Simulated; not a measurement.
Cl$_{3}$In (SMILES [Cl][In]([Cl])[Cl]), singlet (typed; the unrestricted solution is spin-contaminated), at a GFN2-xTB geometry (such geometries of metal compounds can be far from the true shape) (all electrons, no relativity), with bond 2-1 at 2.2 times its length.

The program was given this input:
Input:
```yaml
crystal:
  periodic: [false, false, false]
  atoms:
    - {symbol: In, position_ang: [-0.00000000, -0.00000000, 0.00000000]}
    - {symbol: Cl, position_ang: [4.93789111, -0.44857919, -0.96800759]}
    - {symbol: Cl, position_ang: [-0.90325628, -1.01151285, 1.85308124]}
    - {symbol: Cl, position_ang: [-1.34123968, 1.21541248, -1.41307779]}
basis:
  gaussian:
    orbitals: 3-21G.json
hamiltonian:
  xc: pbe0
scf: {lower_state_search: standard}
magnetization: {spin_polarized: true}
```
The basis file holds 3-21G in the JSON format of the Basis Set Exchange.

Q: What is the computed number of basis functions (PBE0/3-21G)?

A: 72

Q: What <S^2> does PBE0/3-21G give?

A: 0.855

Q: What total energy does PBE0/3-21G give?

A: -7090.750113 Ha

Q: Roughly what does it cost on one core?

A: roughly 21 core-seconds.
